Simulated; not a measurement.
Reactions of C$_{3}$H$_{6}$FIn, SMILES `C=[C](F)[InH][CH3]`.

Program: an electronic-structure code. Geometries: PBE0-D4/def2-TZVP. ΔE: electronic, gas phase. CBS: MP2 limit from def2 TZ/QZ plus the TZ coupled-cluster correction, frozen cores. This one scheme is used for every species. DFT in def2-TZVPP. Elements past krypton have def2 core potentials. For Br, In outer-core shells are correlated without core-valence functions, which leaves a few kJ/mol of doubt a bond. Scalar relativity is left out up to krypton. One conformer a species, not always the lowest.

| reaction | PBE-D4 (kJ/mol) | MP2/CBS(def2) (kJ/mol) | r2SCAN-D4 (kJ/mol) | CCSD(T)/CBS(def2) (kJ/mol) |
| --- | --- | --- | --- | --- |
| `C=[C](F)[InH][CH3]` + `[SiH3]S` → `[CH3][InH][SH]` + `C=C(F)[SiH3]` | -57 | -57 | -60 | -57 |
| `C=[C](F)[InH][CH3]` + `O[SiH3]` → `[CH3][InH][O][SiH3]` + `C=CF` | -75 | -84 | -83 | -83 |
| `C=[C](F)[InH][CH3]` + `COCF` → `CCOCF` + `C=[C](F)[InH2]` | 13 | 22 | 11 | 17 |
| `C=[C](F)[InH][CH3]` + `NC(O)O` → `CNC(O)O` + `C=[C](F)[InH2]` | 60 | 74 | 60 | 67 |
| `C=[C](F)[InH][CH3]` + `CO[SiH3]` → `[CH3][InH][O][SiH3]` + `C=C(C)F` | -153 | -171 | -164 | -163 |
| `C=[C](F)[InH][CH3]` + `CC#COC` → `C[O][InH][CH3]` + `C=C(F)C#CC` | -130 | -143 | -138 | -135 |
| `C=[C](F)[InH][CH3]` + `OBF` → `C=C(F)B(O)F` + `[CH3][InH2]` | -25 | -11 | -29 | -17 |
| `C=[C](F)[InH][CH3]` + HBr → `[CH3][InH][Br]` + `C=CF` | -163 | -173 | -173 | -169 |

Largest T1 diagnostic: 0.015, for `C[O][InH][CH3]`.

Wall-clock times of runs on species here (2 to 12 atoms): PBE-D4/def2-TZVPP single point (22 runs), 0.55 to 5.5 s each on 2 to 4 threads; PBE0-D4/def2-TZVP vibrational analysis (18 runs), 3.5 s to 3.2 min each on 2 to 4 threads, plus one NVIDIA H100 GPU for one of the runs. They ran on various AMD EPYC and Arm Neoverse processors (where recorded). Some hosts and some GPUs were shared with other jobs. The program was a development build.
